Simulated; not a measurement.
Nd+, 59 electrons, occupied as [Xe] 4f4 6s1. All-electron calculation, scalar-relativistic Kohn-Sham, PBEsol, spin-polarised, spherical densities, point nucleus; open shells are filled with parallel spins first (spin-orbit coupling, left out, can overturn this in heavy ions). Program: a radial shooting solver on a logarithmic mesh with Libxc functionals.

Local quantities along the radius. ELF = 1/(1 + alpha^2) is the electron localisation function; alpha = (tau - tau_W)/tau_unif compares the Pauli kinetic energy density with that of the uniform gas (summed over spins); r v_xc is r times the local exchange-correlation potential of spin up (hartree bohr); s = |grad rho|/(2 (3 pi^2)^(1/3) rho^(4/3)) is the reduced gradient; 4 pi r^2 rho is in e/bohr. tau is taken from the large components.

| r (bohr) | ELF | alpha | r v_xc | s | 4 pi r^2 rho |
|---|---|---|---|---|---|
| 0.001533 | 0.999 | 0.02481 | -0.1161 | 0.6794 | 6.417 |
| 0.002078 | 0.999 | 0.02660 | -0.1414 | 0.6117 | 10.38 |
| 0.002839 | 0.999 | 0.02992 | -0.1754 | 0.5669 | 16.59 |
| 0.003848 | 0.999 | 0.03550 | -0.2168 | 0.5434 | 25.37 |
| 0.005215 | 0.998 | 0.04521 | -0.2667 | 0.5383 | 37.18 |
| 0.007067 | 0.996 | 0.06303 | -0.3238 | 0.5514 | 51.42 |
| 0.009578 | 0.990 | 0.09857 | -0.3847 | 0.5843 | 65.89 |
| 0.01298 | 0.969 | 0.1775 | -0.4431 | 0.6377 | 76.52 |
| 0.01773 | 0.875 | 0.3783 | -0.4911 | 0.7028 | 79.05 |
| 0.02403 | 0.586 | 0.8410 | -0.5209 | 0.7159 | 73.71 |
| 0.03257 | 0.334 | 1.411 | -0.5499 | 0.5516 | 69.83 |
| 0.04415 | 0.423 | 1.168 | -0.6427 | 0.3165 | 79.47 |
| 0.05983 | 0.686 | 0.6759 | -0.7886 | 0.3028 | 98.81 |
| 0.08108 | 0.725 | 0.6154 | -0.8846 | 0.4319 | 102.8 |
| 0.1108 | 0.437 | 1.134 | -0.8930 | 0.4884 | 83.79 |
| 0.1501 | 0.384 | 1.265 | -0.9680 | 0.2561 | 79.15 |
| 0.2035 | 0.703 | 0.6502 | -1.166 | 0.2796 | 90.94 |
| 0.2757 | 0.675 | 0.6933 | -1.176 | 0.5507 | 68.79 |
| 0.3737 | 0.215 | 1.911 | -1.005 | 0.5090 | 36.52 |
| 0.5065 | 0.583 | 0.8457 | -1.232 | 0.1821 | 39.23 |
| 0.6864 | 0.718 | 0.6260 | -1.347 | 0.4523 | 35.52 |
| 0.9377 | 0.373 | 1.296 | -1.184 | 0.6697 | 17.46 |
| 1.271 | 0.405 | 1.211 | -1.129 | 0.4995 | 10.16 |
| 1.722 | 0.667 | 0.7073 | -1.100 | 0.6921 | 6.568 |
| 2.334 | 0.410 | 1.200 | -0.9045 | 1.212 | 2.589 |
| 3.164 | 0.163 | 2.264 | -0.7123 | 1.504 | 0.7860 |
| 4.288 | 0.582 | 0.8471 | -0.6722 | 1.672 | 0.3265 |
| 5.858 | 0.881 | 0.3680 | -0.4388 | 3.525 | 0.08947 |
| 7.939 | 0.782 | 0.5272 | -0.3439 | 9.902 | 0.009767 |
| 10.76 | 0.124 | 2.656 | -0.1379 | 42.23 | 0.0002823 |

On this mesh the ELF has minima near r = 0.033, 0.13, 0.37, 1.1, 3.2 bohr, which separate the shells, and maxima near 0.070 (0.74), 0.24 (0.75), 0.59 (0.73), 1.7 (0.67), 5.9 (0.88).

The run behind this needed 0.37 s of wall time on one thread (processor not recorded).
